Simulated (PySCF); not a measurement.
Species: CH12SSi4.
SMILES: `CS[Si@@H]([SiH3])[SiH2][SiH3]`

A PySCF run (density fitting, gas phase, GFN2-xTB geometry) gave HOMO -6.23 eV, LUMO -0.93 eV, dipole 1.17 D and E = -1601.068 Eh.

Question: Which of these levels was it?
A. PBE0/pcSseg-1
B. CAM-B3LYP/def2-SVPD
C. PBE0/MINI
D. B3LYP/def2-SVP

Answer: D. It is B3LYP/def2-SVP. All candidates on this geometry:

```csv
level and settings,kind,basis functions,SCF cycles,E (Eh),HOMO (eV),LUMO (eV),dipole (D)
"B3LYP/def2-SVP, grid level 1, start guess huckel",global hybrid,164,12,-1601.0678,-6.23,-0.93,1.17
PBE0/MINI,global hybrid,62,10,-1591.9710,-8.02,-2.54,1.08
PBE0/pcSseg-1,global hybrid,197,12,-1600.7439,-6.64,-1.04,1.43
CAM-B3LYP/def2-SVPD,range-separated hybrid,239,12,-1600.9718,-7.84,0.02,1.37
```

The nearest other candidate, by the summed differences of HOMO and LUMO, is PBE0/pcSseg-1: its HOMO differs by -0.41 eV and its LUMO by -0.11 eV. Cycle counts include a coarse-grid stage where the run had one.

Conformer computed: `[CH3:1][S:2][Si@@H:3]([SiH3:4])[SiH2:5][SiH3:6]`: C1–S2–Si3–Si4 -60°, S2–Si3–Si5–Si6 98°.

Wall-clock times with 18 atoms in the input: PBE0/MINI NMR shielding, 6.8 s; B3LYP/def2-SVP NMR shielding, 18 s; PBE0/pcSseg-1 NMR shielding, 31 s; TDDFT CAM-B3LYP/def2-SVPD, 72 s. They ran on one thread of Arm Neoverse V1 or Arm Neoverse V2. This isn't a like-for-like benchmark. The hosts were shared, so the times are rough.
